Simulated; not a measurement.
Task: These are the eigenvalues of the occupied orbitals of an atom or ion with whole-number occupations (hartree). All-electron calculation, Dirac Kohn-Sham, PBE, spin-unpolarised, spherical densities, finite nucleus; Fermi nuclear charge, rms radius of each element as measured or else 0.836 A^(1/3) + 0.57 fm. Program: a radial shooting solver on a logarithmic mesh with Libxc functionals.

1s1/2: -5492.828
2s1/2: -1068.493
2p1/2: -1035.935
2p3/2: -797.5774
3s1/2: -278.1242
3p1/2: -262.7824
3p3/2: -206.4006
3d3/2: -182.2909
3d5/2: -171.6321
4s1/2: -74.78672
4p1/2: -67.56225
4p3/2: -52.12154
4d3/2: -40.74527
4d5/2: -38.03691
4f5/2: -23.04572
4f7/2: -22.28448
5s1/2: -17.24066
5p1/2: -14.20976
5p3/2: -10.14582
5d3/2: -5.71638
5d5/2: -5.12024
6s1/2: -2.32378
6p1/2: -1.41830
6p3/2: -0.81357
5f5/2: -0.25596
5f7/2: -0.17031
7s1/2: -0.15201

Which element is it, and in what charge state? The configuration may be excited. Open shells, if any, fill j = l - 1/2 first.

Result: Z = 102, nobelium, charge 0: No in [Rn] 5f14 7s2. The list shows which subshells hold electrons but not how many an open one holds; the 1s level, -5492.8 hartree, gives Z - s = 104.8 by -(Z - s)^2/2, which with screening and relativity narrows Z to a few neighbours, and the depths of the outer levels then fix element, charge and occupations together.

Cost: the run behind this took 0.24 s of wall time on one thread (processor not recorded).
